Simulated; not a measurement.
Gas-phase electronic energies from the program, PBE0-D4/def2-TZVP geometries. CCSD(T)/CBS is the MP2 limit (def2-TZVPP, def2-QZVPP) plus CCSD(T) − MP2 in def2-TZVPP, frozen cores. DFT in def2-TZVPP. B3LYP here is the variant with VWN-RPA as its local correlation; programs differ in this. For Ge outer-core shells are correlated without core-valence functions, which leaves a few kJ/mol of doubt a bond. Scalar relativity is left out up to krypton. One conformer a species, not always the lowest.

Reaction (germylene loss): `CC[O][GeH3]` → `CCO` + `[GeH2]`

| species | B3LYP energy (Eh) |
| --- | --- |
| `CC[O][GeH3]` | -2233.37344 |
| `CCO` | -155.11293 |
| `[GeH2]` | -2078.19716 |

Work out ΔE.

ΔE = (-155.11293) + (-2078.19716) − (-2233.37344) = 0.06335 Eh = +1.72 eV. CCSD(T)/CBS gives +2.00 eV.

What do rigid-rotor, harmonic-oscillator terms from PBE0-D4/def2-TZVP frequencies (298.15 K, 1 bar) make of the CCSD(T)/CBS value? (Estimate.)

The calculation gave: ΔZPE = -0.07 eV, ΔH = +1.97 eV, ΔS = 149 J/(mol·K), ΔG = +1.51 eV.

Largest T1 diagnostic among the species: 0.012.

From BLYP to BHLYP (50 % exact exchange), in def2-TZVPP and without D4, ΔE moves by +0.29 eV. In def2-TZVPP, CCSD(T) changes the Hartree–Fock value by +0.25 eV (the triples alone add +0.05 eV) and MP2 changes it by +0.44 eV. Leaving LDA and LC-ωPBE aside and taking each functional with its dispersion term where it has one, the values, not all of them listed here, spread over 0.42 eV, from BLYP-D4 to PBE-QIDH. LDA lies +0.43 eV from PBE without D4.

Wall times of runs on species here (3 to 12 atoms): BLYP-D4/def2-TZVPP single point (3 runs), 0.45 to 2.2 s each on 2 to 4 threads; LC-wPBE/def2-TZVPP single point, 2.9 s on 4 threads; MP2/def2-QZVPP single point (2 runs), 15 to 29 s each on 2 to 4 threads; PBE0-D4/def2-TZVP vibrational analysis (3 runs), 3 s to 2.9 min each on 2 to 4 threads. The processor was Arm Neoverse V1 (where recorded). Some hosts were shared, so the times are rough. The program was a development build.
